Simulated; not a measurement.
A set of 12 reactions (substitution), with CCSD(T)/CBS values in kJ/mol:

```csv
reaction,ΔE
`C=CCCC` + `B[SiH2]O` → `B[SiH2]OCC` + `C=CC`,41.6
`C=C=C(F)Cl` + `N[SiH3]` → `C=C=C(F)N[SiH3]` + HCl,-34.8
`CCCCCCCC#N` + NH₃ → `CCCCN` + `CCCC#N`,38.9
`N=C(N)BCl` + `[SiH3][SeH]` → `N=C(N)[Se][SiH3]` + `BCl`,36.1
`C[CH2][GeH]([SiH3])[Cl]` + `O[Si](O)(O)O` → `CCO[Si](O)(O)O` + `[SiH3][GeH2][Cl]`,79.3
`C[O][Sn]([F])([F])[O]C` + `[OH][Ge][OH]` → `C[O][Ge][OH]` + `C[O][Sn]([OH])([F])[F]`,-12.9
`CCCCCCCC#N` + H₂S → `CCCCCCCS` + `C#N`,46.6
`C[O][W]([NH2])(=[S])=[S]` + `[F][Ge][SH]` → `C[S][Ge][F]` + `[NH2][W]([OH])(=[S])=[S]`,-31.8
`CC(O)[O][AlH2]` + `NC=O` → `CC(O)NC=O` + `[OH][AlH2]`,-7.2
`C=CN[SiH2]S` + `COCO` → `C=COCOC` + `N[SiH2]S`,18.0
`[CH3][Ge]([NH2])([F])[Cl]` + `CC(C)N` → `CNC(C)C` + `[NH2][GeH]([F])[Cl]`,83.4
`F/C=C/[SiH3]` + HBr → `F/C=C/Br` + SiH₄,73.6
```

Isolated molecules relaxed with PBE0-D4/def2-TZVP; ΔE leaves out vibrations. CCSD(T)/CBS adds triple-zeta CCSD(T) − MP2 to the extrapolated MP2 energy (def2 sets, frozen cores). This one scheme is used for every species. Double bonds are as drawn, so ΔE can hold a change between cis and trans. DFT in def2-TZVPP. B3LYP here is the variant with VWN-RPA as its local correlation; programs differ in this. def2 core potentials past Kr. For Br, Ge, Se, Sn, W outer-core shells are correlated without core-valence functions, which leaves a few kJ/mol of doubt a bond. Scalar relativity is left out up to krypton. Each species was taken in one conformer, which may not be the lowest.

Task: Give the mean, mean absolute and largest difference (level minus CCSD(T)/CBS, kJ/mol) for: PBE-D4, B3LYP-D4, ωB97X-V, B2PLYP, PBE, r2SCAN, PBE0, HF/def2-TZVPP, MP2/def2-TZVPP, CCSD/def2-TZVPP, CCSD(T)/def2-TZVPP, HF/def2-QZVPP, MP2/def2-QZVPP, CCSD/CBS(def2). (Best estimate.)

Result: the program gave:
| level | mean | mean absolute | largest |
| --- | --- | --- | --- |
| PBE-D4 | -1.8 | 4.6 | -6.8 |
| B3LYP-D4 | -2.3 | 5.1 | -11.9 |
| ωB97X-V | -1.9 | 4.5 | -12.1 |
| B2PLYP | -0.9 | 4.1 | -8.3 |
| PBE | -1.1 | 5.5 | -9.5 |
| r2SCAN | -0.7 | 4.0 | 8.7 |
| PBE0 | -0.3 | 4.4 | 10.9 |
| HF/def2-TZVPP | -0.8 | 9.6 | -24.0 |
| MP2/def2-TZVPP | 0.4 | 3.1 | -8.4 |
| CCSD/def2-TZVPP | -0.2 | 2.8 | 6.9 |
| CCSD(T)/def2-TZVPP | -0.6 | 2.1 | 5.4 |
| HF/def2-QZVPP | -0.8 | 10.1 | -25.7 |
| MP2/def2-QZVPP | 0.7 | 3.0 | 8.7 |
| CCSD/CBS(def2) | 0.4 | 1.2 | 3.0 |

The largest T1 diagnostic in the set is 0.022, for `[NH2][W]([OH])(=[S])=[S]` (customary mark 0.02).

CCSD(T)/CBS is a level of theory with its own doubt, and the functionals carry their triple-zeta basis error, so these figures describe this set and don't rank the functionals.

Wall times of runs on species here (2 to 24 atoms): PBE-D4/def2-TZVPP single point (47 runs), 0.2 to 23 s each on 2 to 8 threads, plus one NVIDIA H100 GPU for 5 of the runs; wB97X-V/def2-TZVPP single point (47 runs), 0.45 to 27 s each on 2 to 8 threads, plus one NVIDIA H100 GPU for 5 of the runs; MP2/def2-QZVPP single point (33 runs), 3.2 to 68 s each on 2 to 8 threads, plus one NVIDIA H100 GPU for 8 of the runs; PBE0-D4/def2-TZVP vibrational analysis (35 runs), 1.5 s to 5 min each on 2 to 8 threads, plus one NVIDIA H100 GPU for 2 of the runs. They ran on various AMD EPYC, Arm Neoverse and Intel Xeon processors (where recorded). Some hosts and some GPUs were shared with other jobs. The program was a development build.
